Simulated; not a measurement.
Species: No4+. Configuration: [Rn] 5f12. Method: Dirac Kohn-Sham, LDA (Slater exchange, VWN5 correlation), spin-unpolarised, spherical densities, finite nucleus; open shells are shared between the two j in proportion to 2j + 1; Fermi nuclear charge, rms radius 5.9 fm (estimated from 0.836 A^(1/3) + 0.57 fm); computed with a radial shooting solver on a logarithmic mesh with Libxc functionals.

Normalised radial functions P(r) = r R(r) (large component), r in bohr:

r           5f5/2
0.001918   0.0000
0.002233   0.0000
0.0026     0.0000
0.003027   0.0000
0.003523   0.0000
0.004069   0.0000
0.004737   0.0000
0.005515   0.0000
0.00642    0.0001
0.007474   0.0001
0.008701   0.0002
0.01013    0.0004
0.01179    0.0006
0.01373    0.0010
0.01585    0.0016
0.01846    0.0027
0.02149    0.0045
0.02501    0.0074
0.02912    0.0120
0.0339     0.0191
0.03947    0.0302
0.04594    0.0469
0.05349    0.0714
0.06177    0.1039
0.07191    0.1505
0.08372    0.2115
0.09746    0.2867
0.1135     0.3730
0.1321     0.4626
0.1538     0.5418
0.179      0.5918
0.2084     0.5910
0.2407     0.5252
0.2802     0.3761
0.3262     0.1471
0.3797    -0.1423
0.4421    -0.4556
0.5146    -0.7456
0.5991    -0.9668
0.6974    -1.0888
0.8119    -1.1044
0.9377    -1.0344
1.092     -0.8983
1.271     -0.7296
1.479     -0.5558
1.722     -0.3965
2.005     -0.2634
2.334     -0.1610
2.717     -0.0893
3.163     -0.0440
3.653     -0.0199
4.253     -0.0073
4.951     -0.0022
5.764     -0.0005
6.71      -0.0001

5f5/2: eigenvalue -55.261 eV, 1 radial node at r = 0.353 bohr, <r> = 0.964 bohr, 90 % of the charge inside 1.51 bohr.

The run behind this took 0.22 s of wall time on one thread (processor not recorded).
